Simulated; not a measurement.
`F[SiH](F)[GeH3]` + `FB1NC1F` → `F[Si](F)(F)[GeH3]` + `FB1CN1` at 400 K and 1 bar (redistribution).

Computed with an electronic-structure code on PBE0-D4/def2-TZVP structures; ΔE is electronic, products minus reactants. CCSD(T)/CBS is the MP2 limit (def2-TZVPP, def2-QZVPP) plus CCSD(T) − MP2 in def2-TZVPP, frozen cores. For Ge outer-core shells are correlated without core-valence functions, which leaves a few kJ/mol of doubt a bond. Scalar relativity is left out up to krypton.

```json
{"species": "`F[SiH](F)[GeH3]`", "CCSD(T)/CBS energy (Eh)": "-2567.30741", "H − E (kJ/mol)": "130.8", "S (J/(mol·K))": "376.4"}
{"species": "`FB1NC1F`", "CCSD(T)/CBS energy (Eh)": "-318.36080", "H − E (kJ/mol)": "131.5", "S (J/(mol·K))": "316.5"}
{"species": "`F[Si](F)(F)[GeH3]`", "CCSD(T)/CBS energy (Eh)": "-2666.58098", "H − E (kJ/mol)": "120.3", "S (J/(mol·K))": "388.7"}
{"species": "`FB1CN1`", "CCSD(T)/CBS energy (Eh)": "-219.17153", "H − E (kJ/mol)": "147.8", "S (J/(mol·K))": "303.5"}
```

H − E and S are ideal-gas, rigid-rotor, harmonic terms from PBE0-D4/def2-TZVP, for one conformer and one mirror image of each species. 1 Eh = 2625.50 kJ/mol, R = 8.31446 J/(mol·K).

Q: By hand: ΔE, ΔH, ΔS and ΔG.

A: ΔE = (-2666.58098) + (-219.17153) − (-2567.30741) − (-318.36080) = -0.08430 Eh = -221.3 kJ/mol. Δ(H − E) = 120.3 + 147.8 − 130.8 − 131.5 = 5.8, so ΔH = -215.5 kJ/mol. ΔS = 388.7 + 303.5 − 376.4 − 316.5 = -0.7 J/(mol·K). ΔG = -215.5 − 400 × (-0.7)/1000 = -215.2 kJ/mol.

Q: By hand: the equilibrium constant, and the temperature at which ΔG would vanish if ΔH and ΔS stayed fixed.

A: log₁₀ K = −ΔG/(RT ln 10) = 28.1. ΔG = 0 at ΔH/ΔS = 307857 K, far beyond where these terms or the molecules hold.

The number of gas molecules stays the same, so ΔS is small and ΔH decides. A doubt of 5 kJ/mol in ΔE shifts log₁₀ K by 0.7 here. Other conformers and mirror images would add mixing entropy, several J/(mol·K) or more a flexible species. These are equilibria of isolated gas molecules and say nothing of rates. Largest T1 diagnostic: 0.013 (customary marks: 0.02 for closed shells, 0.045 for open ones).

Wall-clock times of runs on species here (7 to 8 atoms): PBE0-D4/def2-TZVPP single point (4 runs), 1.2 to 2.8 s each; MP2/def2-QZVPP single point (4 runs), 8 to 18 s each; PBE0-D4/def2-TZVP relaxation (4 runs), 8.5 to 32 s each; CCSD(T)/def2-TZVPP single point (4 runs), 31 s to 3 min each; PBE0-D4/def2-TZVP vibrational analysis (4 runs), 43 s to 1.8 min each. They ran on 2 to 4 threads of various Arm Neoverse and Intel Xeon processors. The hosts were shared, so the times are rough. The program was a development build.
